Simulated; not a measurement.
Reaction (substitution at a C–C bond): `CCOC(=O)CCCCl` + H₂Te → `ClC[TeH]` + `CCOC(=O)CC`

Isolated molecules relaxed with PBE0-D4/def2-TZVP; ΔE leaves out vibrations. CCSD(T)/CBS is the MP2 limit (def2-TZVPP, def2-QZVPP) plus CCSD(T) − MP2 in def2-TZVPP, frozen cores. DFT in def2-TZVPP. B3LYP here is the variant with VWN-RPA as its local correlation; programs differ in this. def2 core potentials past Kr. For Te outer-core shells are correlated without core-valence functions, which leaves a few kJ/mol of doubt a bond. One conformer a species, not always the lowest.

`CCOC(=O)CCCCl`:

Cartesian coordinates in Å:
```
C -3.161 0.793 0.297
C -2.095 1.159 -0.706
O -0.799 1.219 -0.096
C -0.138 0.064 0.019
O -0.560 -0.994 -0.371
C 1.184 0.269 0.707
C 2.059 -0.970 0.708
C 2.561 -1.378 -0.658
Cl 3.611 -0.123 -1.389
H -4.143 0.825 -0.180
H -3.165 1.496 1.133
H -3.001 -0.215 0.681
H -2.065 0.442 -1.528
H -2.254 2.160 -1.109
H 1.693 1.114 0.235
H 0.966 0.587 1.731
H 2.912 -0.807 1.372
H 1.490 -1.816 1.106
H 1.740 -1.543 -1.353
H 3.166 -2.282 -0.599
```

H₂Te:

Cartesian coordinates in Å:
```
Te 0.736 0.071 0.239
H -0.546 -0.883 0.675
H -0.191 0.812 -0.915
```

`ClC[TeH]`:

Cartesian coordinates in Å:
```
Cl 0.261 -1.131 -1.785
C -0.108 -0.494 -0.180
Te 0.576 1.546 -0.061
H -1.183 -0.531 -0.035
H 0.410 -1.100 0.557
H 0.043 1.711 1.504
```

`CCOC(=O)CC`:

Z-matrix (Å, degrees):
```
C
C 1 1.509
H 1 1.093 2 109.8
H 1 1.092 2 110.8 3 119.5
H 1 1.091 2 110.7 3 -119.4
O 2 1.433 1 111.4 3 -175.9
H 2 1.091 1 111.4 3 -59.5
H 2 1.091 1 111.1 3 62.5
C 6 1.340 2 116.5 1 -84.8
O 9 1.202 6 123.9 2 -0.7
C 9 1.504 6 110.8 2 179.6
C 11 1.514 9 113.0 6 -179.9
H 11 1.095 9 107.4 6 56.5
H 11 1.095 9 107.3 6 -56.3
H 12 1.091 11 110.5 9 -179.9
H 12 1.091 11 111.0 9 -59.6
H 12 1.091 11 111.0 9 59.7
```

| level | ΔE (kJ/mol) |
| --- | --- |
| r2SCAN-D4 | 22.3 |
| B3LYP-D4 | 19.2 |
| PBE | 14.8 |
| B3LYP | 14.9 |
| HF/def2-TZVPP | 24.5 |
| CCSD/def2-TZVPP | 24.9 |
| MP2/CBS(def2) | 12.6 |
| CCSD/CBS(def2) | 18.2 |

Task: What does CCSD(T)/CBS give? (Best estimate.)

Result: the program gave: +17.4 kJ/mol. The listed levels differ from it by 4.9, 1.8, -2.6, -2.5, 7.1, 7.5, -4.8, 0.8 kJ/mol.

Largest T1 diagnostic among the species: 0.013.

The D4 term adds +4.2 kJ/mol with B3LYP and +3.1 kJ/mol with PBE0; it sums over pairs of atoms, weighted by their polarisabilities, and B3LYP, whose exchange is more repulsive, gets the larger term. From PBE to PBE0 (25 % exact exchange), in def2-TZVPP and without D4, ΔE moves by +4.9 kJ/mol.

CCSD(T)/CBS has its own doubt, a few kJ/mol and more with outer-core shells, so smaller differences from it don't rank the levels.

Wall-clock times of runs on species here (3 to 20 atoms): CCSD(T)/def2-QZVPP single point, 3 s on 2 threads; PBE0-D4/def2-TZVPP single point (4 runs), 0.25 to 8.5 s each on 2 to 4 threads, plus one NVIDIA H100 GPU for 2 of the runs; r2SCAN-D4/def2-TZVPP single point (4 runs), 0.6 to 15 s each on 2 to 4 threads, plus one NVIDIA H100 GPU for 2 of the runs; MP2/def2-QZVPP single point (3 runs), 12 to 14 s each on 2 to 4 threads, plus one NVIDIA H100 GPU for 2 of the runs; CCSD(T)/def2-TZVPP single point (4 runs), 0.75 to 51 s each on 2 to 4 threads, plus one NVIDIA H100 GPU for 2 of the runs; PBE0-D4/def2-TZVP vibrational analysis (2 runs), 1.5 to 71 s each on 2 threads. They ran on AMD EPYC 7R13 or Arm Neoverse V1 (where recorded). Some hosts and some GPUs were shared, so the times are rough. The program was a development build.
